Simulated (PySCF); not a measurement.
**Identify the compound**

The spectra below were simulated for a compound C₉H₁₁P.

1H NMR (600 MHz, computed): δ 7.64 (m, 1H), 7.57 (m, 1H), 7.50 (m, 1H), 7.36 (m, 1H), 6.32 (m, 1H), 5.83 (m, 1H), 5.66 (m, 1H), 4.76 (m, 1H), 2.51 (s, 3H).

13C{1H} NMR (computed): δ 148.8 (CH), 143.7 (C), 143.6 (C), 137.7 (CH), 135.6 (CH), 134.8 (CH), 133.4 (CH), 126.3 (CH2), 24.1 (CH3).

- shieldings: GIAO PBE0/pcSseg-1
- geometry: GFN2-xTB
- run in PySCF
- no relativistic terms, gas phase, fast rotation and ring inversion assumed for equivalent nuclei, single conformer

Shifts are taken against calculated references (same method and geometry level): 1H (σ = 31.72 ppm) and 13C (σ = 186.93 ppm) against TMS.

Task: Choose the structure that fits.
A. C=Cc1c[pH]c(C)c1C=C
B. C=Cc1c(C)ccpc1C
C. Cc1cccc(C2CC2)p1
D. Cc1cccc(P2CC2)c1
E. C=CPc1cccc(C)c1

Result: E. 

9 carbon signals for 9 carbons: no two carbons are equivalent. Carbon types of the structure: 2 × C, 5 × CH, 1 × CH2, 1 × CH3, leaving 1 H on heteroatoms. δC 148.8: alkene CH; an sp2 carbon of a C=C bond. δC 143.7, 143.6: substituted aromatic carbon. δC 137.7, 135.6, 134.8, 133.4: aromatic CH; the aromatic region. δC 126.3: terminal =CH2 carbon; the olefinic region. δH 2.51: hydrogen on a methyl carbon on an aromatic ring; benzylic-type position, deshielded by the ring.

The others: Cc1cccc(C2CC2)p1 would give 8 carbon signals, not 9; C=Cc1c(C)ccpc1C would give 7 signals for carbon-bound and other non-exchanging H, not 9; C=Cc1c[pH]c(C)c1C=C has carbons computed at 161.1, 154.5, 151.9, 143.9, 138.5, 129.6, 126.3, 122.6, 17.2, with a different DEPT pattern; Cc1cccc(P2CC2)c1 would give 8 carbon signals, not 9.

Splittings by 31P in the carbon and heteronuclear signals aren't shown, as no couplings were computed. Shifts are as computed. Against solution values, carbons near 30 ppm lie about +3 ppm off and those near 130 ppm about +5 ppm. Of 1211 compounds with measured shifts, 218 miss one by over three times the rms of a fit or turn the order of signals round; such compounds aren't used in these exercises. No couplings were computed; multiplicities are counted from neighbouring protons, with m where these are inequivalent, close in shift, in a saturated or five-membered ring or joined by F or P, and br s for small geminal =CH2 splittings.

Run times: 5 timed runs behind this (PBE0/pcSseg-1 NMR shielding; inputs of 21 atoms) took 1.9 to 2.9 min of wall time each (median 2 min), on one thread (processor not recorded).
